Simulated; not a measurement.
Consider the ligand exchange at the Al–C bond: `[NH2][AlH][CH]=S` + CH₃NH₂ → `C[NH][AlH][NH2]` + `C=S`.

Calculated with an electronic-structure code (gas phase, PBE0-D4/def2-TZVP geometries, no zero-point term in ΔE). CBS: MP2 limit from def2 TZ/QZ plus the TZ coupled-cluster correction, frozen cores. This one scheme is used for every species. DFT in def2-TZVPP. HSE06 is defined as in plane-wave codes. Each species was taken in one conformer, which may not be the lowest.

`[NH2][AlH][CH]=S`:

Cartesian coordinates in Å:
```
N 0.356 -0.953 1.174
Al 0.749 0.208 -0.086
C -0.788 0.851 -1.147
S -2.269 0.293 -0.806
H 1.006 -1.385 1.808
H -0.586 -1.269 1.345
H 2.240 0.681 -0.323
H -0.708 1.574 -1.966
```

CH₃NH₂:

Z-matrix (Å, degrees):
```
C
N 1 1.453
H 1 1.092 2 109.4
H 1 1.100 2 115.4 3 -121.6
H 1 1.092 2 109.4 3 116.8
H 2 1.012 1 110.6 3 62.6
H 2 1.012 1 110.6 3 -179.3
```

`C[NH][AlH][NH2]`:

Cartesian coordinates in Å:
```
C 0.675 1.353 -0.722
N 0.003 0.959 0.495
Al -0.615 -0.630 0.971
N -0.441 -2.015 -0.118
H 0.120 2.115 -1.284
H 1.683 1.747 -0.538
H 0.789 0.492 -1.385
H -0.110 1.734 1.132
H -1.320 -0.804 2.375
H -0.772 -2.939 0.104
H -0.013 -2.012 -1.029
```

`C=S`:

Z-matrix (Å, degrees):
```
C
S 1 1.599
H 1 1.090 2 122.2
H 1 1.090 2 122.2 3 -180.0
```

| level | ΔE (kJ/mol) | difference from CCSD(T)/CBS |
| --- | --- | --- |
| revPBE-D4 | -68.7 | 6.0 |
| r2SCANh-D4 | -75.8 | -1.1 |
| HSE06-D4 | -70.8 | 3.9 |
| CAM-B3LYP-D4 | -79.5 | -4.8 |
| ωB97X-V | -75.4 | -0.7 |
| ωB97M-V | -74.7 | 0.0 |
| revPBE | -67.7 | 7.0 |
| BHLYP | -79.3 | -4.6 |
| RPA@PBE/def2-TZVPP | -74.2 | 0.5 |
| HF/def2-SVP | -77.4 | -2.7 |
| CCSD(T)/CBS | -74.7 | 0 |

Largest T1 diagnostic among the species: 0.016.

Leaving LDA and LC-ωPBE aside and taking each functional with its dispersion term where it has one, the values spread over 10.8 kJ/mol, from CAM-B3LYP-D4 to revPBE-D4. LDA lies −3.9 kJ/mol from PBE without D4. From BLYP to BHLYP (50 % exact exchange), in def2-TZVPP and without D4, ΔE moves by −4.7 kJ/mol.

CCSD(T)/CBS has its own doubt, a few kJ/mol and more with outer-core shells, so smaller differences from it don't rank the levels.

Wall times of runs on species here (4 to 11 atoms): CCSD(T)/def2-SVP single point (4 runs), 0.3 to 4.3 s each; PBE-D4/def2-TZVPP single point (4 runs), 0.7 to 3.9 s each; LC-wPBE/def2-TZVPP single point (3 runs), 0.75 to 3.7 s each; wB97X-V/def2-TZVPP single point (4 runs), 1.9 to 11 s each; wB97M-V/def2-TZVPP single point (4 runs), 2.6 to 16 s each; PBE0-D4/def2-TZVP vibrational analysis (4 runs), 12 s to 3.1 min each. They ran on 2 threads of Arm Neoverse V1 or Intel Xeon 6975P-C (where recorded). Some hosts were shared, so the times are rough. The program was a development build.
